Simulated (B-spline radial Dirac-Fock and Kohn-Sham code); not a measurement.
# Fl 4f5/2: cross section and angular parameters

System: atomic flerovium, configuration [Rn] 5f14 6d10 7s2 7p2 (predicted ground configuration); threshold 1132.6 eV (orbital energy of the model). Model: Dirac-Hartree-Slater photoionisation with a Latter tail; cross sections with all multipoles, angular parameters from the dipole term and its interference with E2. Program: a B-spline atomic structure program.

For linearly polarised light dσ/dΩ = σ/(4π) [1 + β P₂(cos θ) + (δ + γ cos²θ) sin θ cos φ], with θ from the polarisation vector and φ the angle between the beam and the projection of the electron momentum on the plane normal to the polarisation.

| hν (eV) | σ (kb) | β | γ | δ |
| --- | --- | --- | --- | --- |
| 1253.6 | 1550 | 0.746 | -0.011 | -0.001 |
| 1560 | 761 | 0.407 | -0.084 | -0.018 |
| 1790 | 552 | 0.546 | -0.115 | -0.011 |
| 2000 | 420 | 0.663 | -0.123 | 0.003 |
| 2270 | 302 | 0.780 | -0.107 | 0.022 |
| 2350 | 276 | 0.808 | -0.098 | 0.027 |
| 3010 | 137 | 0.966 | 0.018 | 0.064 |
| 5290 | 23.4 | 1.098 | 0.542 | 0.151 |
| 5370 | ? | ? | ? | ? |
| 5414.7 | 21.7 | 1.099 | 0.569 | 0.155 |
| 5600 | 19.4 | 1.099 | 0.609 | 0.161 |
| 6000 | 15.3 | 1.098 | 0.694 | 0.174 |
| 9430 | 3.09 | 1.033 | 1.285 | 0.273 |
| 10300 | 2.23 | 1.013 | 1.406 | 0.297 |
| 15000 | 0.530 | 0.909 | 1.925 | 0.418 |

Problem. Give the values at 5370 eV.

Solution. σ = 22.3 kb, β = 1.099, γ = 0.559, δ = 0.154.

Values without a named source are computed, but for edge energies of neutral atoms, which are taken from tables.
